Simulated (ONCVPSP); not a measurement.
## Before and after: ONCV potential for astatine (At)

astatine, optimised norm-conserving Vanderbilt (ONCV), made with ONCVPSP 4.0.1 (LDA (Perdew-Zunger), scalar-relativistic). Core [Xe] 4f14, reference 5d10 6s2 6p5. Waves: 6s: rc 1.60 bohr, ncon 3, nbas 6, qcut 3.2 1/bohr, 1 projector; 6p: rc 2.10 bohr, ncon 4, nbas 8, qcut 3.6 1/bohr, 1 projector; 5d: rc 1.50 bohr, ncon 4, nbas 9, qcut 11.1 1/bohr, 2 projectors, debl 3.5 Ha; f scattering state at 0.32 Ha: rc 1.55 bohr, ncon 4, nbas 9, qcut 6.7 1/bohr, 2 projectors, debl 1.8 Ha. Local part: polynomial inside 1.20 bohr (lpopt 5, dvloc0 0 Ha). Core correction: polynomial model core, fcfact 0.65.

All-electron outer shells of the reference configuration (LDA (Perdew-Zunger), scalar-relativistic, ld1.x):

| shell | level (eV) | outermost node (bohr) | outermost maximum (bohr) |
| --- | --- | --- | --- |
| 5s | -186.73 | 0.43 | 0.74 |
| 5p | -116.90 | 0.46 | 0.81 |
| 5d | -39.73 | 0.49 | 0.97 |
| 6s | -19.66 | 0.93 | 1.70 |
| 6p | -6.85 | 1.07 | 2.16 |

Change: d: qcut 9.1.

Cutoffs: the cutoffs (Ha) at which the residual kinetic energy of the hardest occupied pseudo-wave falls to 1 and 0.1 mHa per electron; they do not see the model core or the augmentation charge, which bear on the density cutoff. Errors are all-electron minus pseudo energies relative to the spin-unpolarised reference configuration.

**Question.** What does the change do?

**Answer.** The potential gets neither clearly harder nor softer (32 Ha and 38 Ha → 30 Ha and 36 Ha); both files keep a bound ghost (p, s); the errors of the 4 common tests hardly move.

| quantity | base | changed |
| --- | --- | --- |
| cutoff, loose | 32 Ha | 30 Ha |
| cutoff, tight | 38 Ha | 36 Ha |
| loose cutoff by channel | s 26 Ha, p 7.6 Ha, d 32 Ha | s 26 Ha, p 7.6 Ha, d 30 Ha |
| bound ghosts | s, p | s, p |
| GHOST(+) flags under 300 eV | none | none |
| error for 5d10 6s2 6p4, meV [ΔE 10.69 eV] | -3.2 | -3.2 |
| error for 5d10 6s2 6p3, meV [ΔE 29.65 eV] | -4.9 | -4.9 |
| error for 5d10 6s2 6p2, meV [ΔE 57.61 eV] | -4.7 | -4.6 |
| error for 5d9 6s2 6p5, meV [ΔE 46.51 eV] | -179 | -176 |
| s: phases at 1.62 bohr within 0.05 rad from the reference energy up to (Ha; the scan ends near 5) | 0.8 | 0.8 |
| p: phases at 2.13 bohr within 0.05 rad from the reference energy up to (Ha; the scan ends near 5) | 1.9 | 1.9 |
| d: phases at 1.53 bohr within 0.05 rad from the reference energy up to (Ha; the scan ends near 5) | to the end of the scan | to the end of the scan |
| f: phases at 1.57 bohr within 0.05 rad from the reference energy up to (Ha; the scan ends near 5) | to the end of the scan | to the end of the scan |
| rms error of d²Exc/dni dnj with the model core, mHa | 0.54 | 0.55 |

 A true bound ghost makes a file unfit for plane-wave use even where its test errors are small: the radial tests pick states by their node count and pass the ghost by.

Timing: of two timed runs behind this, the shorter needed 5.2 s of wall time and the longer 5.7 s, on one thread (processor not recorded).
